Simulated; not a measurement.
Tm+, configuration [Xe] 4f13 6s1.

All-electron calculation, scalar-relativistic Kohn-Sham, r2SCAN, spin-unpolarised, spherical densities, finite nucleus; meta-GGA in the generalised Kohn-Sham scheme; Fermi nuclear charge, rms radius 5.2256 fm. Program: a radial shooting solver on a logarithmic mesh with Libxc functionals.

Energy parts (Ry):
| part | energy |
|---|---|
| total | -27134.3163 |
| kinetic | 29488.6568 |
| electron-nucleus | -66656.8777 |
| Hartree | 10604.8189 |
| exchange-correlation | -570.9143 |

Orbitals (lengths in bohr, moments of r in powers of bohr):
| orbital | occ. | eigenvalue (Ry) | <r> | <r^4> | <r^2> |
|---|---|---|---|---|---|
| 1s | 2 | -4363.317 | 0.02001 | 8.090e-07 | 0.0005487 |
| 2s | 2 | -738.3062 | 0.08486 | 0.0001250 | 0.008514 |
| 2p | 6 | -651.7177 | 0.07542 | 0.00009557 | 0.006947 |
| 3s | 2 | -166.9567 | 0.2207 | 0.004675 | 0.05566 |
| 3p | 6 | -140.6052 | 0.2201 | 0.004961 | 0.05616 |
| 3d | 10 | -108.0419 | 0.1999 | 0.003894 | 0.04688 |
| 4s | 2 | -33.63120 | 0.4981 | 0.1140 | 0.2800 |
| 4p | 6 | -24.93431 | 0.5285 | 0.1512 | 0.3177 |
| 4d | 10 | -13.33114 | 0.5720 | 0.2366 | 0.3799 |
| 4f | 13 | -0.71024 | 0.8025 | 2.963 | 0.8919 |
| 5s | 2 | -4.53328 | 1.233 | 4.413 | 1.715 |
| 5p | 6 | -2.54378 | 1.464 | 9.513 | 2.445 |
| 6s | 1 | -0.66384 | 3.668 | 344.0 | 15.13 |

The highest occupied level is 6s at -9.032 eV. The density falls to 0.001 e/bohr^3 at r = 4.40 bohr. Summed over all electrons, <r^2> = 52.06 bohr^2, which gives a Langevin (diamagnetic) susceptibility term of -41.2 x 10^-6 cm^3/mol.

Run time: the run behind this needed 0.12 s (wall time) on one thread (processor not recorded).
